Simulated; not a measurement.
Breaking the Al1–I4 bond in AlH2I (SMILES [AlH2][I]) (multiplicity 1 held, fragments rigid). Energies count from the point at 2.485 Å.
Geometry at that point (charge 0, multiplicity 1):
```xyz
4

Al    -1.02949    -1.59301     0.26750
H     -0.51933    -2.62382     1.33719
H     -2.32698    -1.78051    -0.59761
I      0.30622     0.47384    -0.07957
```

Restricted levels (R-, RO-) in cc, def2 and unpolarised 6-31G sets keep to the state of the molecule at rest. U- levels take the lowest unrestricted solution at each point, which mixes spins at long bonds. Active spaces are followed from a long bond inwards. Of the coupled-cluster curves, these end over 12 kcal/mol above U-CCSD(T), on another limit or by the restricted method's failure: R-CCSD/def2-SVP. Levels need not reach the same state.

Frozen-core correlation. Filled d and f shells under p-block atoms count as core.

Programs: an electronic-structure code with Gaussian orbitals.  In def2 rows elements past Kr take small-core potentials, without spin–orbit coupling.

Energies in eV.

| R (Å) | U-MP2/def2-SVP | R-CCSD/def2-SVP | R-CCSD(T)/def2-SVP | U-CCSD(T)/def2-SVP | FIC-MRCISD+Q on CASSCF(6,4)/def2-SVP |
|---|---|---|---|---|---|
| 1.988 | 2.71 | 2.72 | 2.72 | 2.72 | 2.73 |
| 2.237 | 0.47 | 0.48 | 0.48 | 0.48 | 0.48 |
| 2.485 | 0.00 | 0.00 | 0.00 | 0.00 | 0.00 |
| 2.734 | 0.28 | 0.26 | 0.26 | 0.26 | 0.26 |
| 2.982 | 0.83 | 0.80 | 0.80 | 0.80 | 0.79 |
| 3.355 | 1.74 | 1.69 | 1.67 | 1.67 | 1.65 |
| 3.728 | 2.79 | 2.46 | 2.42 | 2.45 | 2.40 |
| 4.349 | 3.55 | 3.41 | 3.25 | 3.36 | 3.23 |
| 4.970 | 3.73 | 3.94 | 3.40 | 3.64 | 3.58 |
| 5.716 | 3.78 | 4.19 | 2.71 | 3.70 | 3.68 |
| 6.710 | 3.79 | 4.29 | 1.77 | 3.71 | 3.70 |
| 7.953 | 3.80 | 4.31 | 1.56 | 3.72 | 3.71 |

Doubts at one or more of the structures used: a spin-contaminated determinant (U-MP2/def2-SVP, U-CCSD(T)/def2-SVP); a restricted determinant that unrestricted orbitals would lower (R-CCSD/def2-SVP, R-CCSD(T)/def2-SVP); T1 above 0.05 (R-CCSD/def2-SVP, R-CCSD(T)/def2-SVP, U-CCSD(T)/def2-SVP); other coupled-cluster roots lie near (R-CCSD/def2-SVP, R-CCSD(T)/def2-SVP); active orbitals that take no part (FIC-MRCISD+Q on CASSCF(6,4)/def2-SVP).
